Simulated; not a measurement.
Saddle point of C₂H₇AlO₂, closed shell (C₂H₇AlO₂ ([CH3][O][Al]([CH3])[OH]) → AlHO ([OH][Al]) + CH₂O ([CH2][O]) + CH₄; bonds formed: C2–H5; bonds broken: Al1–C2, Al1–O3, C4–H5), PBE0-D4/def2-TZVP structure:

Al1  (-0.621, 0.627, 1.226)
C2  (1.506, -0.848, 0.130)
O3  (-1.216, 0.609, -0.451)
C4  (-0.549, 0.007, -1.419)
H5  (0.537, -0.467, -0.679)
O6  (-1.615, 1.450, 2.338)
H7  (1.986, -1.330, -0.726)
H8  (1.295, -1.594, 0.888)
H9  (2.165, -0.083, 0.525)
H10  (-0.985, -0.918, -1.807)
H11  (-0.065, 0.658, -2.152)
H12  (-2.439, 1.887, 2.127)
(Å)

Energies are electronic, without zero-point energy. Barriers and step energies count from the start structure reached by relaxing down the imaginary mode; all methods use the PBE0-D4 structures, on which another method's saddle can fall below an end. Program: an electronic-structure code. Basis: def2-TZVPP, with def2-QZVPP for the basis limit. Cores are frozen in the correlated methods. B3LYP uses VWN-RPA correlation. Extrapolation: Hartree–Fock as exp(−7.88 √X), correlation as X^−2.97.

```csv
method,barrier (kcal/mol),step energy (kcal/mol)
SPW92,?,72.36
PBE-D4,79.20,61.52
BLYP-D4,?,56.68
r2SCAN-D4,?,70.77
B97M-V,92.59,65.31
PBE0-D4,92.30,66.96
B3LYP-D4,91.16,62.14
r2SCAN0-D4,98.74,72.91
BHLYP-D4,106.42,67.21
CAM-B3LYP-D4,100.72,66.61
wB97X-V,105.05,68.07
wB97M-V,100.64,64.38
B2PLYP,94.70,64.74
PBE-QIDH,100.73,71.44
RPA on PBE,92.35,59.15
HF,129.47,62.95
MP2,96.29,69.52
CCSD,103.97,65.32
CCSD(T),95.93,64.61
```

Task: Fill in the withheld barriers. (To be estimated.)

Result: Computed: SPW92 77.35; BLYP-D4 80.31; r2SCAN-D4 89.63 kcal/mol. Each is the energy of the saddle less that of the start structure, by the same method.

For comparison, the barrier by CCSD(T) at an estimated basis limit (MP2 extrapolated from triple and quadruple zeta, plus CCSD(T) − MP2 in triple zeta) is 96.55 kcal/mol.

No T1 diagnostic of these runs exceeds 0.021. The restricted Hartree–Fock reference is unstable towards an unrestricted one at one or more of these structures. A large double-excitation amplitude points to some diradical character; no triplet was computed.

Labels in which every atom is bracketed show which atoms are joined, not bond orders.

For scale, one of the runs: CCSD(T)/def2-TZVPP, 264 basis functions, launched by `dft run in.yaml --threads 8 --pin off --events-out ev --progress --plain --max-ram 19148MiB`. The run took 110 s on 8 CPU threads of an Arm Neoverse V1 (shared host), with 6.5 GiB of host memory at its peak.
